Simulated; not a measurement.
Reaction (substitution at a C–F bond): `N=C(F)O[SiH3]` + NH₃ → `N=C(N)O[SiH3]` + H–F

Program: an electronic-structure code. Geometries: PBE0-D4/def2-TZVP. ΔE: electronic, gas phase. CCSD(T)/CBS is the MP2 limit (def2-TZVPP, def2-QZVPP) plus CCSD(T) − MP2 in def2-TZVPP, frozen cores. This one scheme is used for every species. Functionals use def2-TZVPP. One conformer a species, not always the lowest.

`N=C(F)O[SiH3]`:

Z-matrix (Å, degrees):
```
Si
O 1 1.675
H 1 1.475 2 104.6
H 1 1.483 2 109.3 3 119.9
H 1 1.483 2 109.2 3 -120.0
C 2 1.328 1 124.3 3 179.7
F 6 1.318 2 108.4 1 -179.4
N 6 1.250 2 132.3 1 0.6
H 8 1.014 6 113.3 2 0.0
```

NH₃:

Cartesian coordinates in Å:
```
N 0.167 -0.004 -0.227
H -0.222 -0.918 -0.032
H 0.667 0.289 0.604
H -0.612 0.632 -0.345
```

`N=C(N)O[SiH3]`:

Cartesian coordinates in Å:
```
N -0.401 -0.891 1.328
C -0.618 -0.633 0.105
N -1.568 -1.295 -0.613
O 0.027 0.262 -0.686
Si 1.309 1.193 -0.178
H 0.372 -0.367 1.721
H -1.908 -0.846 -1.445
H -2.229 -1.821 -0.070
H 0.903 2.066 0.952
H 2.440 0.332 0.248
H 1.673 1.999 -1.362
```

H–F:

```xyz
2

F    -0.079   -0.345    0.294
H     0.079    0.345   -0.294
```

(1) Is it downhill or uphill in electronic energy at CCSD(T)/CBS, and by how much? (Estimate.)

(2) What do these levels give: revPBE-D4, B97M-V, r2SCAN0-D4, ωB97X-V, PBE-QIDH, r2SCANh, BHLYP, MP2/def2-SVP, CCSD(T)/def2-TZVPP, HF/def2-QZVPP, SCS-MP2/def2-QZVPP, CCSD/CBS(def2)? (An estimate is asked.)

(3) What do rigid-rotor, harmonic-oscillator terms from PBE0-D4/def2-TZVP frequencies (298.15 K, 1 bar) make of the CCSD(T)/CBS value? (An estimate is asked.)

Largest T1 diagnostic among the species: 0.013.

Answers

(1) The program gave: Downhill: ΔE = -42.7 kJ/mol.

(2) The calculation gave: revPBE-D4 -40.1, B97M-V -28.2, r2SCAN0-D4 -37.6, ωB97X-V -33.2, PBE-QIDH -41.7, r2SCANh -34.2, BHLYP -33.2, MP2/def2-SVP -38.8, CCSD(T)/def2-TZVPP -37.6, HF/def2-QZVPP -28.0, SCS-MP2/def2-QZVPP -42.4, CCSD/CBS(def2) -41.8 kJ/mol.

(3) The program gave: ΔZPE = -0.7 kJ/mol, ΔH = -43.0 kJ/mol, ΔS = -7 J/(mol·K), ΔG = -40.8 kJ/mol. Modes under 50 cm⁻¹ make the entropy rough.

In def2-TZVPP, CCSD(T) changes the Hartree–Fock value by −9.5 kJ/mol (the triples alone add −0.9 kJ/mol) and MP2 changes it by −17.5 kJ/mol. From PBE to PBE0 (25 % exact exchange), in def2-TZVPP and without D4, ΔE moves by −3.7 kJ/mol.

Wall-clock times of runs on species here (2 to 11 atoms): revPBE-D4/def2-TZVPP single point (4 runs), 0.15 to 6 s each on 2 to 4 threads; PBE-D4/def2-TZVPP single point (4 runs), 0.2 to 6 s each on 2 to 4 threads; CCSD(T)/def2-SVP single point (4 runs), 0.15 to 12 s each on 2 to 4 threads; CCSD(T)/def2-QZVPP single point (2 runs), 0.75 to 10 s each on 2 threads; CCSD(T)/def2-TZVPP single point (4 runs), 0.25 s to 3 min each on 2 to 4 threads; PBE0-D4/def2-TZVP vibrational analysis (4 runs), 1.2 s to 3.4 min each on 2 to 4 threads. They ran on various AMD EPYC and Intel Xeon processors (where recorded). Some hosts were shared with other jobs. The program was a development build.
